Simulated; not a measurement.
All-electron atom: Db3+ in [Rn] 5f12 6d4 (not the ground configuration).

All-electron calculation, Dirac Kohn-Sham, PBE, spin-unpolarised, spherical densities, finite nucleus; open shells fill j = l - 1/2 first; Fermi nuclear charge, rms radius 5.96 fm (estimated from 0.836 A^(1/3) + 0.57 fm). Program: a radial shooting solver on a logarithmic mesh with Libxc functionals.

Energy parts (eV):
part                       energy
total                 -1080720.10
kinetic                1445491.17
electron-nucleus      -2899320.38
Hartree                 389858.62
exchange-correlation    -16749.51

Orbitals (lengths in bohr, moments of r in powers of bohr):
\begin{tabular}{lrrrr}
orbital & occ. & eigenvalue (eV) & <r^2> & <r> \\ \hline
1s1/2 & 2 & -161115.0 & 0.0001759 & 0.01106 \\
2s1/2 & 2 & -31776.18 & 0.002528 & 0.04547 \\
2p1/2 & 2 & -30855.47 & 0.001674 & 0.03592 \\
2p3/2 & 4 & -23284.27 & 0.002825 & 0.04810 \\
3s1/2 & 2 & -8379.090 & 0.01652 & 0.1195 \\
3p1/2 & 2 & -7940.460 & 0.01457 & 0.1111 \\
3p3/2 & 4 & -6137.211 & 0.02056 & 0.1328 \\
3d3/2 & 4 & -5449.530 & 0.01516 & 0.1136 \\
3d5/2 & 6 & -5117.668 & 0.01671 & 0.1197 \\
4s1/2 & 2 & -2326.769 & 0.07477 & 0.2570 \\
4p1/2 & 2 & -2117.768 & 0.07316 & 0.2531 \\
4p3/2 & 4 & -1617.565 & 0.09800 & 0.2936 \\
4d3/2 & 4 & -1289.951 & 0.09429 & 0.2861 \\
4d5/2 & 6 & -1204.027 & 0.1016 & 0.2974 \\
4f5/2 & 6 & -772.7116 & 0.08955 & 0.2781 \\
4f7/2 & 8 & -748.1668 & 0.09285 & 0.2834 \\
5s1/2 & 2 & -588.0626 & 0.2977 & 0.5158 \\
5p1/2 & 2 & -498.5371 & 0.3131 & 0.5278 \\
5p3/2 & 4 & -362.8556 & 0.4180 & 0.6102 \\
5d3/2 & 4 & -231.8294 & 0.4884 & 0.6562 \\
5d5/2 & 6 & -211.8860 & 0.5285 & 0.6827 \\
5f5/2 & 6 & -62.6277 & 0.8604 & 0.8545 \\
5f7/2 & 6 & -59.0522 & 0.9056 & 0.8760 \\
6s1/2 & 2 & -118.1096 & 1.332 & 1.093 \\
6p1/2 & 2 & -88.7202 & 1.579 & 1.187 \\
6p3/2 & 4 & -63.8756 & 2.267 & 1.422 \\
6d3/2 & 4 & -31.2263 & 4.079 & 1.892 \\
6d5/2 & 0 & -29.2500 & 4.520 & 1.992 \\
\end{tabular}

The highest occupied level is 6d3/2 at -31.226 eV. The density falls to 0.001 e/bohr^3 at r = 3.65 bohr. The electron density at the nucleus is 1.878e+07 e/bohr^3. Summed over all electrons, <r^2> = 53.10 bohr^2, which gives a Langevin (diamagnetic) susceptibility term of -42.1 x 10^-6 cm^3/mol.

Timing: the calculation behind this took 0.22 s of wall time on one thread (processor not recorded).
